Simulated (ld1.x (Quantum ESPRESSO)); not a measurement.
## Scattering properties, PAW potential for Bk

| Property | Result |
| --- | --- |
| Element | Bk (Z = 97) |
| Generator | ld1.x (Quantum ESPRESSO) 7.5 |
| Type | PAW |
| Functional | PW91 |
| Relativity | scalar-relativistic |
| Frozen core | [Xe] 4f14 5d10 |
| Valence charge | 19 |
| Reference configuration | 5f9 6s2 6p6 6d0 7s0 7p0 (charge +2) |
| Partial waves | 6s (bound): rcut 1.70, rcutus 2.00 bohr; 7s (bound, empty): rcut 1.70, rcutus 2.00 bohr; 6p (bound): rcut 2.15, rcutus 2.65 bohr; 7p (bound, empty): rcut 2.15, rcutus 2.65 bohr; 6d (bound, empty): rcut 2.30, rcutus 3.00 bohr; 6d channel at -0.45 Ry: rcut 2.30, rcutus 3.00 bohr; 5f (bound): rcut 1.45, rcutus 1.60 bohr; 5f channel at 0.75 Ry: rcut 1.45, rcutus 1.60 bohr |
| Local potential | all-electron potential smoothed inside 2.85 bohr (lloc = -1) |
| Core correction | Bessel-smoothed model core inside 1.10 bohr |
| Augmentation charge | PSQ, inside the norm-conserving radii |

The phase is arctan(r·u′/u) with u = r·R(r), unwrapped; energies in Ry, scanned from -7 to 5 Ry. A pole is an energy at which the radial function vanishes at the test radius. The pseudo phase is shifted by a multiple of π to meet the all-electron one at the reference energy, and phase errors are pseudo minus all-electron; the curves can meet again beyond the range given. Levels narrower than the energy grid can be missing from the lists of poles.

| channel | radius (bohr) | reference energy (Ry) | poles, all-electron | poles, pseudo | unbroken range about the reference energy with phases within 0.05 rad | phase error 1 Ry above the reference energy (rad) |
| --- | --- | --- | --- | --- | --- | --- |
| s | 3.26 | -1.13 | -5.04, 0.45 | -5.04, 0.43 | below 2.3 | -0.001 |
| p | 3.26 | -0.74 | -2.70, 2.03 | -2.70, 1.04 | below -0.2 | -0.085 |
| d | 3.26 | -0.97 | -0.37, 4.39 | -0.37, 1.31 | below 1.2 | +0.000 |
| f | 3.26 | -1.30 | -1.26, 2.25 | -1.26, 2.25 | below 4.2 | +0.000 |

Phases in the p channel:

```json
{"E (Ry)": "-7.00", "all-electron": "1.440", "pseudo": "1.440"}
{"E (Ry)": "-6.48", "all-electron": "1.433", "pseudo": "1.433"}
{"E (Ry)": "-5.96", "all-electron": "1.425", "pseudo": "1.425"}
{"E (Ry)": "-5.44", "all-electron": "1.416", "pseudo": "1.415"}
{"E (Ry)": "-4.92", "all-electron": "1.403", "pseudo": "1.402"}
{"E (Ry)": "-4.40", "all-electron": "1.387", "pseudo": "1.385"}
{"E (Ry)": "-3.88", "all-electron": "1.361", "pseudo": "1.359"}
{"E (Ry)": "-3.36", "all-electron": "1.307", "pseudo": "1.304"}
{"E (Ry)": "-2.84", "all-electron": "-0.719", "pseudo": "-0.723"}
{"E (Ry)": "-2.32", "all-electron": "-1.750", "pseudo": "-1.751"}
{"E (Ry)": "-1.80", "all-electron": "-1.835", "pseudo": "-1.838"}
{"E (Ry)": "-1.28", "all-electron": "-1.945", "pseudo": "-1.947"}
{"E (Ry)": "-0.76", "all-electron": "-2.197", "pseudo": "-2.197"}
{"E (Ry)": "-0.24", "all-electron": "-3.168", "pseudo": "-3.213"}
{"E (Ry)": "0.28", "all-electron": "-4.240", "pseudo": "-4.325"}
{"E (Ry)": "0.80", "all-electron": "-4.519", "pseudo": "-4.624"}
{"E (Ry)": "1.32", "all-electron": "-4.630", "pseudo": "-4.823"}
{"E (Ry)": "1.84", "all-electron": "-4.694", "pseudo": "-5.469"}
{"E (Ry)": "2.36", "all-electron": "-4.742", "pseudo": "-7.412"}
{"E (Ry)": "2.88", "all-electron": "-4.786", "pseudo": "-7.660"}
{"E (Ry)": "3.40", "all-electron": "-4.835", "pseudo": "-7.741"}
{"E (Ry)": "3.92", "all-electron": "-4.906", "pseudo": "-7.785"}
{"E (Ry)": "4.44", "all-electron": "-5.044", "pseudo": "-7.814"}
{"E (Ry)": "4.96", "all-electron": "-5.521", "pseudo": "-7.836"}
```

Timing: the run behind this took 2.9 s on one thread (processor not recorded).
